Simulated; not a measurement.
All-electron atom: K XVIII in 1s1 2p1 (not the ground configuration). All-electron calculation, scalar-relativistic Kohn-Sham, LDA (Slater exchange, Perdew-Wang correlation), spin-polarised, spherical densities, finite nucleus; open shells are filled with parallel spins first; Fermi nuclear charge, rms radius 3.4349 fm. Program: a radial shooting solver on a logarithmic mesh with Libxc functionals.

Normalised radial functions P(r) = r R(r), r in bohr:

r	1s up	2s up	2p up
0.00561	0.8520	0.2929	0.0095
0.006225	0.9335	0.3207	0.0116
0.006963	1.0285	0.3532	0.0144
0.007726	1.1236	0.3856	0.0175
0.008573	1.2256	0.4203	0.0213
0.009589	1.3432	0.4602	0.0263
0.01064	1.4595	0.4994	0.0320
0.0119	1.5921	0.5439	0.0394
0.01321	1.7216	0.5871	0.0478
0.01465	1.8566	0.6317	0.0579
0.01639	2.0070	0.6809	0.0711
0.01819	2.1501	0.7268	0.0859
0.02034	2.3060	0.7758	0.1051
0.02257	2.4501	0.8197	0.1264
0.02504	2.5913	0.8608	0.1518
0.02801	2.7365	0.9003	0.1843
0.03108	2.8616	0.9305	0.2201
0.03477	2.9814	0.9539	0.2656
0.03858	3.0743	0.9645	0.3150
0.0428	3.1452	0.9618	0.3722
0.04788	3.1918	0.9409	0.4434
0.05312	3.2031	0.9015	0.5190
0.05942	3.1764	0.8344	0.6113
0.06593	3.1125	0.7462	0.7074
0.07316	3.0092	0.6309	0.8132
0.08183	2.8537	0.4747	0.9373
0.0908	2.6701	0.2994	1.0604
0.1007	2.4527	0.0962	1.1892
0.1127	2.1876	-0.1508	1.3305
0.125	1.9213	-0.4008	1.4599
0.1399	1.6239	-0.6837	1.5915
0.1552	1.3492	-0.9488	1.7002
0.1722	1.0864	-1.2041	1.7891
0.1926	0.8275	-1.4526	1.8550
0.2137	0.6174	-1.6441	1.8815
0.239	0.4292	-1.7925	1.8666
0.2652	0.2914	-1.8653	1.8089
0.2943	0.1875	-1.8686	1.7083
0.3292	0.1092	-1.7933	1.5554
0.3653	0.0617	-1.6560	1.3793
0.4086	0.0307	-1.4498	1.1644
0.4533	0.0148	-1.2225	0.9548
0.503	0.0065	-0.9817	0.7491
0.5626	0.0024	-0.7304	0.5461
0.6243	0.0008	-0.5224	0.3848
0.6983	0.0002	-0.3390	0.2466
0.7748	0.0001	-0.2109	0.1521
0.8597	0.0000	-0.1214	0.0870
0.9616	0.0000	-0.0608	0.0435
1.067	0.0000	-0.0290	0.0207
1.193	0.0000	-0.0116	0.0083
1.324	0.0000	-0.0044	0.0032
1.469	0.0000	-0.0015	0.0011
1.644	0.0000	-0.0004	0.0003
1.824	0.0000	-0.0001	0.0001
2.04	0.0000	0.0000	0.0000
2.263	0.0000	0.0000	0.0000

1s up: eigenvalue -4684.3 eV, 0 radial nodes, <r> = 0.0790 bohr, 90 % of the charge inside 0.140 bohr. 2s up (empty): eigenvalue -1101.6 eV, 1 radial node at r = 0.105 bohr, <r> = 0.324 bohr, 90 % of the charge inside 0.493 bohr. 2p up: eigenvalue -1079.1 eV, 0 radial nodes, <r> = 0.274 bohr, 90 % of the charge inside 0.439 bohr.

Timing: the calculation behind this took 0.04 s of wall time on one thread (processor not recorded).
